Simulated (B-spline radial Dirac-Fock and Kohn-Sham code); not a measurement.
## Scattering functions of Rn¹⁵⁺

System: the Rn¹⁵⁺ ion, configuration 1s2 2s2 2p6 3s2 3p6 3d10 4s2 4p6 4d10 4f14 5s2 5p6 5d3.

Calculated with a radial finite-basis atomic code, using Dirac-Fock orbitals of the configuration average with a finite nucleus. f₀ is the Fourier transform of the spherical electron density, S the Waller-Hartree incoherent function, and s = sin θ/λ. The electron scattering factor follows from the Mott-Bethe formula f_e = 0.023934 Å⁻¹·(Z − f₀)/s².

```
s (Å⁻¹)      f₀       S  f_e (Å)
      0  71.000   0.000        –
   0.05  70.726   0.239  146.227
    0.1  69.918   0.933   38.491
   0.15  68.616   2.015   18.492
    0.2  66.883   3.393   11.439
   0.25  64.795   4.966    8.120
    0.3  62.442   6.644    6.265
   0.35  59.910   8.361    5.098
    0.4  57.282  10.072    4.296
   0.45  54.633  11.756    3.707
    0.5  52.020  13.403    3.253
    0.6  47.074  16.579    2.588
    0.7  42.642  19.574    2.118
    0.8  38.754  22.338    1.767
    0.9  35.354  24.840    1.497
      1  32.357  27.089    1.284
    1.1  29.690  29.132    1.114
    1.2  27.304  31.022    0.976
    1.4  23.280  34.489    0.766
    1.6  20.167  37.653    0.615
    1.8  17.848  40.571    0.503
      2  16.148  43.260    0.418
    2.5  13.377  48.902    0.278
      3  11.252  52.985    0.199
    3.5   9.296  55.923    0.150
      4   7.662  58.160    0.117
      5   5.644  61.431    0.077
      6   4.705  63.698    0.054
```

f₀ starts at the number of electrons, 71, and has fallen to half at s ≈ 0.90 Å⁻¹. The sum of ⟨r²⟩ over the electrons is 14.93 bohr². For an ion f_e diverges as s goes to zero, because of the net charge.
